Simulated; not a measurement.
Harmonic frequencies (cm⁻¹) at PBE0-D4/def2-TZVP from the program: 128, 163, 175, 207, 220, 394, 518, 622, 693, 743, 802, 856, 890, 1276, 1440, 1443, 2251, 2706, 3053, 3145, 3146.

Each molecule was computed in one conformer, which needn't be the lowest.

(1) Which molecule is it?
A. `C=C(F)BS`
B. `Cl[B]1C[NH][GeH2]1`
C. `[SiH3]N=C=CS`
D. `C[SiH](S)Br`

## Answers

(1) D.

Wall times of runs on species here: PBE0-D4/def2-TZVP vibrational analysis (4 runs), 2.2 to 3.1 min each. They ran on 2 to 4 threads of Arm Neoverse V1 or Arm Neoverse V2. Shared hosts; development build.
